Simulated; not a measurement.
Ideal-gas functions of `O[Si](O)(F)[SeH]` at 298.15 K and 1 bar, from a frequency run at PBE0-D4/def2-TZVP.

Molar mass 161.07 g/mol, point group C1 (symmetry number 1), electronic degeneracy 1, moments of inertia 126.902, 343.574, 350.944 u Å². Harmonic wavenumbers (cm⁻¹, unscaled): 69, 111, 180, 245, 249, 271, 328, 333, 470, 668, 799, 825, 863, 965, 1004, 2453, 3910, 3929.

Use S(trans) = R[1.5 ln M + 2.5 ln T − 1.1517]; rotational temperatures θ = 24.2544 K / I; S(rot) = R[ln(√π/σ · √(T³/θAθBθC)) + 1.5]; for each mode x = 1.438777 ν̃/T, S = R[x/(eˣ − 1) − ln(1 − e⁻ˣ)] and H = RT x/(eˣ − 1); 1 cm⁻¹ = 0.0119627 kJ/mol; R = 8.31446 J/(mol·K).

Task: By hand: the entropy, in J/(mol·K).

Result: Translation 172.2. Rotation: θ = 0.1911, 0.0706, 0.0691 K, giving 117.3. Vibration, mode by mode: 17.50, 13.60, 9.74, 7.39, 7.27, 6.65, 5.31, 5.21, 3.09, 1.45, 0.87, 0.79, 0.68, 0.45, 0.39, 0.00, 0.00, 0.00, in all 80.4. Electronic 0.0. Sum 369.9 J/(mol·K).

Task: By hand: H − E and G − E in kJ/mol, counted from the electronic energy.

Result: Zero-point energy ½ × 17672 × 0.0119627 = 105.7; thermal vibration 13.1; translation, rotation and pV give 4 RT = 9.9. H − E = 128.7 kJ/mol, and G − E = 128.7 − 298.15 × 369.9/1000 = 18.4 kJ/mol.

Vibration gives 22 % of the entropy, 31.1 J/(mol·K) of it from the modes under 150 cm⁻¹: soft modes count most, and the harmonic formula is weakest for them. The sum counts one conformer and one mirror image; others add a mixing term.

Wall-clock times of runs on this molecule (8 atoms): PBE0-D4/def2-TZVP relaxation, 92 s; PBE0-D4/def2-TZVP vibrational analysis, 2.4 min. They ran on 4 threads of Arm Neoverse V1. The hosts were shared, and the program was a development build.
